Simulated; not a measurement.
The numbers below are computed, except where a source is named.
Md XCVI, 6 electrons, occupied as [He] 2s2 2p2.

Code: a radial shooting solver on a logarithmic mesh with Libxc functionals. Model: scalar-relativistic Kohn-Sham, LB94 model potential, spin-polarised, spherical densities, finite nucleus; open shells are filled with parallel spins first (spin-orbit coupling, left out, can overturn this in heavy ions); Fermi nuclear charge, rms radius 5.89 fm (estimated from 0.836 A^(1/3) + 0.57 fm).

Energy parts (hartree):
kinetic: 24529.9536
electron-nucleus: -42589.0063
Hartree: 536.7359
(The LB94 potential has no energy functional, so no total or exchange-correlation energy is given.)

Orbitals (lengths in bohr, moments of r in powers of bohr; r(90%) holds 90 % of the orbital's charge):
orbital  occ.  eigenvalue (hartree)  r(90%)
1s down     1             -5870.628  0.0220
1s up       1             -5869.998  0.0220
2s up       1             -1477.115  0.0755
2s down     1             -1473.558  0.0756
2p up       2             -1270.802  0.0748
2p down     0             -1267.438  0.0748
3s up       0             -618.3672   0.169
3s down     0             -617.1469   0.169
3p up       0             -558.1104   0.175
3p down     0             -557.0168   0.176

The highest occupied level is 2p up at -34580 eV. Summed over all electrons, <r^2> = 0.01108 bohr^2, which gives a Langevin (diamagnetic) susceptibility term of -0.00877 x 10^-6 cm^3/mol. The electron density at the nucleus is 1.447e+07 e/bohr^3 (large components only). The density falls to 0.001 e/bohr^3 at r = 0.22 bohr.

Cost: the run behind this needed 0.09 s of wall time on one thread (processor not recorded).
